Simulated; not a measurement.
All-electron atom: Rf12.75+ in [Rn] 5f(up 5.25, down 0) (fractional occupations, a model configuration). Calculated with a radial shooting solver on a logarithmic mesh with Libxc functionals: scalar-relativistic Kohn-Sham, LDA (Slater exchange, Perdew-Wang correlation), spin-polarised, spherical densities, finite nucleus; Fermi nuclear charge, rms radius 5.95 fm (estimated from 0.836 A^(1/3) + 0.57 fm).

Unscreened Slater integrals over Kohn-Sham orbitals (hartree). They are taken over the spin-up orbitals.

| integral | value |
|---|---|
| F0(6p,6p) | 0.76579 |
| F2(6p,6p) | 0.42230 |
| F0(6p,5f) | 0.87989 |
| F2(6p,5f) | 0.37691 |
| G2(6p,5f) | 0.17542 |
| G4(6p,5f) | 0.14486 |
| F0(6p,6s) | 0.81580 |
| G1(6p,6s) | 0.50903 |
| F0(6p,5d) | 0.91090 |
| F2(6p,5d) | 0.34018 |
| G1(6p,5d) | 0.095887 |
| G3(6p,5d) | 0.096590 |
| F0(5f,5f) | 1.1550 |
| F2(5f,5f) | 0.59800 |
| F4(5f,5f) | 0.40253 |
| F6(5f,5f) | 0.30067 |
| F0(5f,6s) | 0.97750 |
| G3(5f,6s) | 0.25122 |
| F0(5f,5d) | 1.2414 |
| F2(5f,5d) | 0.63652 |
| F4(5f,5d) | 0.42809 |
| G1(5f,5d) | 0.78881 |
| G3(5f,5d) | 0.49887 |
| G5(5f,5d) | 0.36097 |
| F0(6s,6s) | 0.88459 |
| F0(6s,5d) | 1.0212 |
| G2(6s,5d) | 0.18170 |
| F0(5d,5d) | 1.3543 |
| F2(5d,5d) | 0.71769 |
| F4(5d,5d) | 0.49314 |

Derived for the open shells (J is the average intra-shell exchange parameter used in DFT+U). 5f: F4/F2 = 0.673, F6/F2 = 0.503, J = (286 F2 + 195 F4 + 250 F6)/6435 = 0.05046 hartree.

Cost: the run behind this took 0.41 s on one thread (processor not recorded).
